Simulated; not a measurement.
Results of a calculation; reference values are marked as such.
Question: These are the eigenvalues of the occupied orbitals of an atom or ion with whole-number occupations (eV). Code: a radial shooting solver on a logarithmic mesh with Libxc functionals. Model: scalar-relativistic Kohn-Sham, BLYP, spin-polarised, spherical densities, finite nucleus; Fermi nuclear charge, rms radius of each element as measured or else 0.836 A^(1/3) + 0.57 fm.

orbital  eigenvalue
1s        -139474.5
2s        -27226.90
2p        -22081.98
3s        -7386.666
3p        -5981.933
3d        -4896.988
4s        -2301.973
4p        -1843.135
4d        -1429.307
4f        -1009.690
5s        -870.6326
5p        -717.6332
5d        -567.4324

Which element is it, and in what charge state? The configuration may be excited. Open shells, if any, are filled with parallel spins first.

Answer: Z = 99, einsteinium, charge +21: Es21+ in [Xe] 4f14 5d10. The list shows which subshells hold electrons but not how many an open one holds; the 1s level, -5125.6 hartree, gives Z - s = 101.2 by -(Z - s)^2/2, which with screening and relativity narrows Z to a few neighbours, and the depths of the outer levels then fix element, charge and occupations together.

Timing: the calculation behind this took 0.36 s on one thread (processor not recorded).
